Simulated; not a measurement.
# 29-atom H-ended SiGe nanodots: computed trends

11 gas-phase species were relaxed and their properties computed with PBE0-D3(BJ)/def2-SVP // PBE-D3(BJ)/def2-SVP. The level after // gave the geometry.

Orbital energies are measured against the vacuum level. The sites of the replaced atoms aren't shown; other arrangements give other values.

A: Si29H36 nanodot (65 atoms, charge 0, multiplicity 1)
B: Si28Ge1H36 nanodot, Ge core (65 atoms, charge 0, multiplicity 1)
C: Si24Ge5H36 nanodot, Ge core (65 atoms, charge 0, multiplicity 1)
D: Si12Ge17H36 nanodot, Ge core (65 atoms, charge 0, multiplicity 1)
E: Si5Ge24H36 nanodot, Ge shell (65 atoms, charge 0, multiplicity 1)
F: Si25Ge4H36 nanodot, form with Ge on sites drawn at random (65 atoms, charge 0, multiplicity 1)
G: Si21Ge8H36 nanodot, form with Ge on sites drawn at random (65 atoms, charge 0, multiplicity 1)
H: Si18Ge11H36 nanodot, form with Ge on sites drawn at random (65 atoms, charge 0, multiplicity 1)
I: Si10Ge19H36 nanodot, form with Ge on sites drawn at random (65 atoms, charge 0, multiplicity 1)
J: Si7Ge22H36 nanodot, form with Ge on sites drawn at random (65 atoms, charge 0, multiplicity 1)
K: Si3Ge26H36 nanodot, form with Ge on sites drawn at random (65 atoms, charge 0, multiplicity 1)

```
species  HOMO (eV)  LUMO (eV)  HOMO–LUMO gap (eV)  dipole moment (D)
-------  ---------  ---------  ------------------  -----------------
A            -7.17      -1.82                5.35               0.00
B            -7.12      -1.88                5.24               0.00
C            -6.98      -1.88                5.11               0.00
D            -6.86      -1.66                5.20               0.00
E            -6.99      -1.57                5.42               0.00
F            -7.09      -1.81                5.28               0.16
G            -7.08      -1.68                5.40               0.19
H            -6.93      -1.72                5.22               0.16
I            -6.92      -1.54                5.38               0.13
J            -6.88      -1.51                5.38               0.03
K            -6.84      -1.45                5.39               0.06
```

The HOMO runs from -7.17 eV (A) to -6.84 eV (K), a spread of 0.33 eV. The LUMO runs from -1.88 eV (B) to -1.45 eV (K), a spread of 0.43 eV. The HOMO–LUMO gap runs from 5.11 eV (C) to 5.42 eV (E), a spread of 0.31 eV. The dipole moment runs from 0.00 D (A) to 0.19 D (G), a spread of 0.19 D. The vertical ionisation energy (Delta-SCF) plus ε(HOMO) averages 0.89 eV, a measure of how far orbital energies of this functional are from removal energies.

PBE-D3(BJ)/def2-SVP minus the first level at the same geometries, species by species (eV):

| species | HOMO–LUMO gap | vertical ionisation energy (Delta-SCF) |
|---|---|---|
| A | -1.57 | -0.51 |
| B | -1.56 | -0.50 |
| C | -1.54 | – |
| D | -1.53 | – |
| E | -1.55 | – |
| F | -1.56 | – |
| G | -1.56 | – |
| H | -1.53 | -0.46 |
| I | -1.55 | – |
| J | -1.54 | – |
| K | -1.53 | – |

The mean shift of the HOMO–LUMO gap is -1.55 eV. The mean shift of the vertical ionisation energy (Delta-SCF) is -0.49 eV. Orbital gaps move far more with the share of exact exchange than differences of total energies do.

Limits: lone species in the gas phase, one start for each with no search for lower structures at the DFT level, no frequency check at the DFT level, no zero-point, thermal or spin–orbit terms unless named. Members left out of the table because their bonds changed, their electronic state was unstable or doubtful, or their runs didn't finish: 3.

Codes: unnamed code.
